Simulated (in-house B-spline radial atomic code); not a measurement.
A radial electron density 4πr²n(r) was computed for an atom or ion in its tabulated ground configuration with a B-spline radial code for spherical atoms; method: Dirac-Hartree-Fock, average of configuration. Columns: r (bohr), 4πr²n(r) (electrons per bohr), bar.

```
0.000346    3.602 #
0.000425    4.929 #
0.000521    6.686 ##
 0.00064    9.047 ##
0.000785    12.14 ###
0.000963    16.19 ####
 0.00118    21.39 ######
 0.00145     28.1 #######
 0.00178    36.46 ##########
 0.00219     46.8 ############
 0.00268    58.73 ################
 0.00329    72.54 ###################
 0.00404    87.49 #######################
 0.00496    102.5 ###########################
 0.00608    115.9 ###############################
 0.00746    125.9 #################################
 0.00916    130.8 ###################################
  0.0112    129.8 ##################################
  0.0138    123.9 #################################
  0.0169    117.4 ###############################
  0.0208    115.7 ###############################
  0.0255      124 #################################
  0.0313    141.5 ######################################
  0.0384    159.7 ##########################################
  0.0471    165.8 ############################################
  0.0578    154.5 #########################################
  0.0709      137 ####################################
   0.087      134 ####################################
   0.107    149.9 ########################################
   0.131    158.5 ##########################################
   0.161    136.4 ####################################
   0.197    102.8 ###########################
   0.242    94.93 #########################
   0.297      109 #############################
   0.365    104.1 ############################
   0.448       72 ###################
   0.549    43.18 ###########
   0.674    32.87 #########
   0.827    28.74 ########
    1.02    19.65 #####
    1.25    9.421 ##
    1.53     3.03 #
    1.88   0.5908 
     2.3   0.0675 
    2.83 0.003487 
    3.47 7.676e-05
```

Question: Which atom or ion is it?
A. Th11+
B. Fr10+
C. At10+
D. Rn10+

Answer: B. The area under the curve, ∫4πr²n dr = ∫r·4πr²n d(ln r) on this logarithmic grid, is 77 electrons, which only this option has. The configuration is [Xe] 4f14 5d9.

Timing: a run of the calculation behind this took 1.6 s of wall time on one thread (processor not recorded).
